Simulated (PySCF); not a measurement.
# Si2GeH10N2

Si2GeH10N2 is a small molecule, neutral, singlet. The structure, one conformer, was relaxed in the gas phase by PBE0-D3(BJ)/def2-SVP. No frequency run checks that it is a minimum.

SMILES: [SiH3][NH][GeH2][NH][SiH3]

```tsv
atom	x (Å)	y (Å)	z (Å)
Ge1	0.242	-1.038	1.024
N2	1.590	-0.499	-0.103
Si3	2.052	1.136	-0.465
N4	-1.420	-1.054	0.239
Si5	-2.344	0.340	-0.227
H6	0.216	-0.020	2.171
H7	0.532	-2.485	1.455
H8	1.906	-1.215	-0.752
H9	3.533	1.239	-0.655
H10	1.413	1.693	-1.703
H11	1.630	1.979	0.693
H12	-1.708	-1.955	-0.132
H13	-3.777	0.221	0.188
H14	-2.334	0.603	-1.703
H15	-1.724	1.511	0.465
```

Shieldings: GIAO PBE0/pcSseg-1. Shifts are against computed references at the same level: H TMS (σ 31.27 ppm), Si TMS (σ 352.0 ppm). Core levels by delta-SCF with SCAN, pcX-2 on the ionised atom and pcseg-1 elsewhere, spin-free X2C (2p3/2 is the spin-free 2p value less a third of a first-order spin-orbit splitting); from the vacuum level, for chosen atoms.

Question: Give the shieldings and core levels atom by atom.

Answer: 
```json
{"atoms": "Ge1", "bonded to": "2 N + 2 H", "σ (ppm)": "1359.9", "δ (ppm)": "-", "core level (eV)": "-"}
{"atoms": "N2", "bonded to": "1 Ge + 1 Si + 1 H", "σ (ppm)": "239.4", "δ (ppm)": "-", "core level (eV)": "1s 403.88"}
{"atoms": "Si3", "bonded to": "1 N + 3 H", "σ (ppm)": "402.5", "δ (ppm)": "-50.5", "core level (eV)": "2p3/2 106.83"}
{"atoms": "N4", "bonded to": "1 Ge + 1 Si + 1 H", "σ (ppm)": "241.9", "δ (ppm)": "-", "core level (eV)": "1s 403.87"}
{"atoms": "Si5", "bonded to": "1 N + 3 H", "σ (ppm)": "403.6", "δ (ppm)": "-51.6", "core level (eV)": "2p3/2 106.84"}
{"atoms": "H6", "bonded to": "1 Ge", "σ (ppm)": "26.35", "δ (ppm)": "4.92", "core level (eV)": "-"}
{"atoms": "H7", "bonded to": "1 Ge", "σ (ppm)": "26.16", "δ (ppm)": "5.11", "core level (eV)": "-"}
{"atoms": "H8", "bonded to": "1 N", "σ (ppm)": "31.43", "δ (ppm)": "-0.16", "core level (eV)": "-"}
{"atoms": "H9 H10 H11", "bonded to": "1 Si", "σ (ppm)": "26.48", "δ (ppm)": "4.79", "core level (eV)": "-"}
{"atoms": "H12", "bonded to": "1 N", "σ (ppm)": "31.33", "δ (ppm)": "-0.06", "core level (eV)": "-"}
{"atoms": "H13 H14 H15", "bonded to": "1 Si", "σ (ppm)": "26.52", "δ (ppm)": "4.75", "core level (eV)": "-"}
```

Values are those of this one static structure, with the three H of a rotating XH3 group averaged; atoms that internal rotation interchanges would show their mean in an NMR spectrum.

Question: By CAM-B3LYP/def2-SVPD (TDDFT singlets, Tamm-Dancoff triplets, ionisation by delta-SCF), where does absorption start, and what does vertical ionisation take?

Answer: The lowest singlet lies at 6.12 eV (f 0.019), the strongest of the first 6 at 7.44 eV (f 0.062), the lowest triplet at 5.74 eV; vertical ionisation takes 9.14 eV.

Shieldings and excitations lack spin-orbit coupling, which matters at and next to atoms heavier than Zn.

The 3 runs behind this took 3.4 min in all, one thread each of Arm Neoverse V1 on a shared host, launched as `OMP_NUM_THREADS=1 python cluster_run.py task.json out`.
